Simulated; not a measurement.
Isolated molecules relaxed with PBE0-D4/def2-TZVP; ΔE leaves out vibrations. CBS: MP2 limit from def2 TZ/QZ plus the TZ coupled-cluster correction, frozen cores. DFT in def2-TZVPP. B3LYP here is the variant with VWN-RPA as its local correlation; programs differ in this. HSE06 is defined as in plane-wave codes. def2 core potentials past Kr. For Ga, I outer-core shells are correlated without core-valence functions, which leaves a few kJ/mol of doubt a bond. Scalar relativity is left out up to krypton. Each species was taken in one conformer, which may not be the lowest.

`[CH3][Ga]([Cl])[I]` + `[NH2][Ga]([F])[O][SiH3]` → `[CH3][Ga]([F])[I]` + `[NH2][Ga]([Cl])[O][SiH3]`  (redistribution)

```json
{"level": "BLYP-D4", "ΔE (kJ/mol)": "-5.5", "difference from CCSD(T)/CBS": "-2.0"}
{"level": "r2SCAN-D4", "ΔE (kJ/mol)": "-5.4", "difference from CCSD(T)/CBS": "-1.9"}
{"level": "B97M-V", "ΔE (kJ/mol)": "-5.9", "difference from CCSD(T)/CBS": "-2.4"}
{"level": "HSE06-D4", "ΔE (kJ/mol)": "-3.8", "difference from CCSD(T)/CBS": "-0.3"}
{"level": "BHLYP-D4", "ΔE (kJ/mol)": "-3.3", "difference from CCSD(T)/CBS": "0.2"}
{"level": "PBE", "ΔE (kJ/mol)": "-4.9", "difference from CCSD(T)/CBS": "-1.4"}
{"level": "B3LYP", "ΔE (kJ/mol)": "-4.0", "difference from CCSD(T)/CBS": "-0.5"}
{"level": "CCSD/def2-SVP", "ΔE (kJ/mol)": "-3.7", "difference from CCSD(T)/CBS": "-0.2"}
{"level": "CCSD(T)/def2-SVP", "ΔE (kJ/mol)": "-4.2", "difference from CCSD(T)/CBS": "-0.7"}
{"level": "SCS-MP2/def2-QZVPP", "ΔE (kJ/mol)": "-2.1", "difference from CCSD(T)/CBS": "1.4"}
{"level": "CCSD(T)/CBS", "ΔE (kJ/mol)": "-3.5", "difference from CCSD(T)/CBS": "0"}
```

Largest T1 diagnostic among the species: 0.013.

Leaving LDA and LC-ωPBE aside and taking each functional with its dispersion term where it has one, the values, not all of them listed here, spread over 3.4 kJ/mol, from B97M-V to PBE-QIDH.

CCSD(T)/CBS has its own doubt, a few kJ/mol and more with outer-core shells, so smaller differences from it don't rank the levels.

Wall times of runs on species here (7 to 10 atoms): BLYP-D4/def2-TZVPP single point (4 runs), 1.5 to 4.9 s each on 2 to 4 threads; MP2/def2-QZVPP single point (4 runs), 4.1 to 12 s each on 2 to 4 threads, plus one NVIDIA H100 GPU for 3 of the runs; CCSD(T)/def2-SVP single point (4 runs), 5.5 to 16 s each on 2 to 4 threads; PBE0-D4/def2-TZVP vibrational analysis (4 runs), 63 s to 4.1 min each on 2 to 4 threads, plus one NVIDIA H100 GPU for one of the runs. The processor was AMD EPYC 7B13 (where recorded). Some hosts and some GPUs were shared with other jobs. The program was a development build.
